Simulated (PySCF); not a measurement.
Geometries of 3 isomers of C2H9GeNOSi, from PySCF 2.14.0, PBE0-D3(BJ)/def2-SVP geometry optimisation, gas phase. One conformer each, no zero-point energy, no frequencies.

Question: Which isomer lies lowest at this level?
A.
```xyz
15
angstrom
C     -2.520   -0.615    0.369
C     -2.239   -0.055   -0.999
O     -3.101    0.451   -1.686
Si    -0.453   -0.077   -1.750
N      0.737   -0.924   -0.812
Ge     1.985   -0.218    0.342
H     -1.893   -0.103    1.118
H     -3.583   -0.498    0.622
H     -2.232   -1.678    0.406
H     -0.591   -0.684   -3.108
H     -0.045    1.356   -1.858
H      0.817   -1.925   -0.964
H      1.464    1.168    0.758
H      2.105   -1.145    1.566
H      3.368   -0.080   -0.326
```
B.
```xyz
15
angstrom
C     -2.866   -0.303   -0.225
N     -2.077    0.895   -0.229
C     -0.825    0.816   -0.426
Si     0.270   -0.718   -0.731
O      1.830   -0.181   -0.870
Ge     3.063    0.519    0.204
H     -3.649   -0.223   -0.997
H     -2.304   -1.245   -0.397
H     -3.394   -0.387    0.740
H     -0.278    1.779   -0.425
H     -0.099   -1.404   -2.004
H      0.140   -1.693    0.401
H      3.553   -0.583    1.161
H      4.186    1.012   -0.718
H      2.430    1.681    0.992
```
C.
```xyz
15
angstrom
C      1.979   -0.547   -0.171
C      1.000    0.597   -0.089
O      1.345    1.757   -0.225
N     -0.325    0.297    0.150
Si    -0.981   -1.326    0.369
Ge    -1.330    1.901    0.198
H      1.703   -1.241   -0.981
H      2.980   -0.146   -0.363
H      1.991   -1.121    0.769
H     -2.443   -1.178    0.600
H     -0.352   -2.009    1.540
H     -0.746   -2.172   -0.840
H     -1.259    2.598   -1.164
H     -2.765    1.406    0.470
H     -0.847    2.783    1.353
```

Answer: C. That is `[SiH3][N](C(=O)C)[GeH3]`, 17.6 kcal/mol below the next.

```json
{"SMILES": "CC(=O)[N]([SiH3])[GeH3]", "atoms numbered as above": "[CH3:1][C:2](=[O:3])[N:4]([SiH3:5])[GeH3:6]", "E (Eh)": "-2577.01275", "relative (kcal/mol)": "0.0", "relative (kJ/mol)": "0.0", "dipole (D)": "2.36"}
{"SMILES": "CC(=O)[SiH2][NH][GeH3]", "atoms numbered as above": "[CH3:1][C:2](=[O:3])[SiH2:4][NH:5][GeH3:6]", "E (Eh)": "-2576.98470", "relative (kcal/mol)": "17.6", "relative (kJ/mol)": "73.7", "dipole (D)": "3.42"}
{"SMILES": "C/N=C\\[SiH2][O][GeH3]", "atoms numbered as above": "[CH3:1]/[N:2]=[CH:3]\\[SiH2:4][O:5][GeH3:6]", "E (Eh)": "-2576.98393", "relative (kcal/mol)": "18.1", "relative (kJ/mol)": "75.7", "dipole (D)": "1.36"}
```

As drawn, the lowest has a C=O bond and a C(=O)–N unit, which the highest lacks; the highest has a C=N bond, an Si–O bond and an Si–C bond, which the lowest lacks.

Run times: 3 timed runs behind this (PBE0-D3(BJ)/def2-SVP geometry optimisation; inputs of 15 atoms) needed 92 s to 2.8 min of wall time each, on one thread of AMD EPYC 9R45 (where recorded). Some hosts were shared with other jobs.
